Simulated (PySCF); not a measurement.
Pauling's electronegativity from computed bond energies: partners of Cl

r²SCAN in PySCF with def2-TZVPP on every atom (core potentials on Ag, At), for the lowest determinant that a PBE0 search found; no spin–orbit coupling. De of Cl2 is 2.57 eV.

```tsv
B	De(B₂) (eV)	De(ClB) (eV)
At	1.81	2.34
Na	0.60	4.19
K	0.38	4.37
Ag	1.76	3.21
```

Question: With Δ = De(ClB) − [De(Cl₂) + De(B₂)]/2, give Δ and the electronegativity difference √(Δ/eV).

Answer: 

| B | Δ (eV) | √Δ |
| --- | --- | --- |
| At | 0.15 | 0.39 |
| Na | 2.60 | 1.61 |
| K | 2.90 | 1.70 |
| Ag | 1.04 | 1.02 |

The rule was made for single bonds and measured bond energies; here it is fed with computed well depths. With the arithmetic mean Δ turns negative when the two homonuclear bonds differ much, as for alkali hydrides.

Closed-shell solutions of metal pairs were not tested for spin polarisation, which can lower them a little. Weak bonds: K2. Basis-set superposition, not corrected here, can be much of De in a small basis, most of all at correlated wavefunction levels. Functionals without a dispersion term scatter widely for such bonds, and LDA overbinds them. Spin–orbit coupling is left out, which matters for elements this heavy, above all for dissociation energies.
